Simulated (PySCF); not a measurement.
H₁₂MgO₆ (SMILES [OH2]->[Mg+2](<-[OH2])(<-[OH2])(<-[OH2])(<-[OH2])<-[OH2]), charge +2, singlet, geometry from GFN2-xTB (such geometries of metal compounds can be far from the true shape).

The PySCF input:
```python
from pyscf import gto, scf, dft

mol = gto.Mole()
mol.atom = '''
    Mg   -0.00000000    0.00000000    0.00000000
    O    -0.67410002    1.61759197   -0.90674974
    H    -1.47643835    1.68900628   -1.43316959
    H    -0.26435890    2.48826645   -0.90842274
    O     1.54915358    1.02153103    0.67067670
    H     1.60152104    1.50787032    1.49934817
    H     2.39901627    1.13013345    0.23260869
    O     1.01927525   -0.48278389   -1.61901432
    H     1.57980187   -1.25618434   -1.73574607
    H     1.05237658    0.00944227   -2.44519975
    O    -1.01927525    0.48278389    1.61901432
    H    -1.57980187    1.25618434    1.73574607
    H    -1.05237658   -0.00944227    2.44519975
    O    -1.54915358   -1.02153103   -0.67067670
    H    -1.60152104   -1.50787032   -1.49934817
    H    -2.39901627   -1.13013345   -0.23260869
    O     0.67410002   -1.61759197    0.90674974
    H     0.26435890   -2.48826645    0.90842274
    H     1.47643835   -1.68900628    1.43316959
'''
mol.basis = 'sto-3g'
mol.charge = 2
mol.verbose = 4
mol.build()

mf = dft.RKS(mol)
mf.xc = 'tpss'
mf.kernel()
```

Question: What is the computed nuclear repulsion energy (TPSS/STO-3G run with PySCF)?

Answer: 490.8569 Eh

Question: Estimate the Mulliken (on the basis functions themselves) charges in atom order that TPSS/STO-3G returns for this input.

Answer: Mg1 0.93, O2 -0.37, H3 0.27, H4 0.27, O5 -0.37, H6 0.27, H7 0.27, O8 -0.37, H9 0.27, H10 0.27, O11 -0.37, H12 0.27, H13 0.27, O14 -0.37, H15 0.27, H16 0.27, O17 -0.37, H18 0.27, H19 0.27

Question: What total energy does TPSS/STO-3G give?

Answer: -649.6372 Eh

Question: Roughly what does it cost on one core?

Answer: roughly 20 core-seconds.
